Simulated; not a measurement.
Reactions of `[F][In]([F])[I]`.

Program: an electronic-structure code. Geometries: PBE0-D4/def2-TZVP. ΔE: electronic, gas phase. CCSD(T)/CBS adds triple-zeta CCSD(T) − MP2 to the extrapolated MP2 energy (def2 sets, frozen cores). This one scheme is used for every species. Elements past krypton have def2 core potentials. For Ge, I, In, Se outer-core shells are correlated without core-valence functions, which leaves a few kJ/mol of doubt a bond. Scalar relativity is left out up to krypton. One conformer a species, not always the lowest.

Task: Order these by ΔE at CCSD(T)/CBS, lowest first. (Estimate.)
A. `[F][In]([F])[I]` + H–F → `[F][In]([F])[F]` + HI
B. `[F][In]([F])[I]` + `[F][Ge]([F])([F])[SeH]` → `[F][In]([F])[SeH]` + `[F][Ge]([F])([F])[I]`
C. `[F][In]([F])[I]` + H₂O → `[OH][In]([F])[F]` + HI
D. `[F][In]([F])[I]` + CH₃SH → `C[S][In]([F])[F]` + HI

Result: B (+14.1 kJ/mol), D (+54.6 kJ/mol), A (+111.4 kJ/mol), C (+126.5 kJ/mol).

Largest T1 diagnostic: 0.018, for `[F][In]([F])[F]`.

Wall-clock times of runs on species here: PBE0-D4/def2-TZVP vibrational analysis (11 runs), 0.8 s to 2.1 min each. They ran on 2 to 4 threads of various AMD EPYC, Arm Neoverse and Intel Xeon processors (where recorded). Some shared hosts; development build.
